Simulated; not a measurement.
Gas-phase electronic energies from the program, PBE0-D4/def2-TZVP geometries. CBS: MP2 limit from def2 TZ/QZ plus the TZ coupled-cluster correction, frozen cores. DFT in def2-TZVPP. B3LYP here is the variant with VWN-RPA as its local correlation; programs differ in this. For Ga outer-core shells are correlated without core-valence functions, which leaves a few kJ/mol of doubt a bond. Scalar relativity is left out up to krypton. Each species was taken in one conformer, which may not be the lowest.

`C[SiH2][S][GaH2]` → `[SiH3][CH2][GaH][SH]`  (isomerisation)

`C[SiH2][S][GaH2]`:

Z-matrix (Å, degrees):
```
C
Si 1 1.865
H 1 1.092 2 110.6
H 1 1.094 2 110.3 3 120.1
H 1 1.092 2 110.8 3 -120.2
S 2 2.145 1 112.0 3 56.1
H 2 1.487 1 110.1 3 178.7
H 2 1.486 1 110.5 3 -61.3
Ga 6 2.199 2 99.5 1 71.9
H 9 1.559 6 115.9 2 179.9
H 9 1.564 6 117.9 2 -0.2
```

`[SiH3][CH2][GaH][SH]`:

Cartesian coordinates in Å:
```
Si -0.218 1.323 0.821
C -0.063 0.486 -0.842
Ga -0.393 -1.448 -0.766
S 1.041 -2.703 0.342
H 0.820 0.799 1.750
H -0.051 2.799 0.719
H -1.553 1.048 1.421
H 0.954 0.643 -1.214
H -0.758 0.940 -1.554
H -1.596 -2.211 -1.404
H 1.817 -1.677 0.726
```

| level | ΔE (kJ/mol) |
| --- | --- |
| PBE-D4 | 64.3 |
| B3LYP-D4 | 63.4 |
| r2SCAN | 65.8 |
| B3LYP | 61.3 |
| SCS-MP2/def2-TZVPP | 58.2 |
| MP2/def2-QZVPP | 61.0 |
| HF/CBS(def2) | 66.4 |
| MP2/CBS(def2) | 61.7 |

(1) What does CCSD(T)/CBS give? (Estimate.)

Largest T1 diagnostic among the species: 0.013.

Answers

(1) The calculation gave: +58.8 kJ/mol. The listed levels differ from it by 5.5, 4.6, 7.0, 2.5, -0.6, 2.2, 7.6, 2.9 kJ/mol.

In def2-TZVPP, CCSD(T) changes the Hartree–Fock value by −9.2 kJ/mol (the triples alone add −0.0 kJ/mol) and MP2 changes it by −6.2 kJ/mol.

CCSD(T)/CBS has its own doubt, a few kJ/mol and more with outer-core shells, so smaller differences from it don't rank the levels.

Wall-clock times of runs on species here (11 atoms): PBE-D4/def2-TZVPP single point (2 runs), 2.6 to 4 s each on 2 to 4 threads; B3LYP-D4/def2-TZVPP single point (2 runs), 5.5 to 9 s each on 2 to 4 threads; PBE0-D4/def2-TZVP relaxation (2 runs), 24 to 29 s each on 2 to 4 threads, plus one NVIDIA H100 GPU for one of the runs; CCSD(T)/def2-TZVPP single point (2 runs), 6 s to 2.6 min each on 2 to 4 threads, plus one NVIDIA H100 GPU for one of the runs. They ran on AMD EPYC 7R13 or Arm Neoverse V2. The hosts and some GPUs were shared, so the times are rough. The program was a development build.
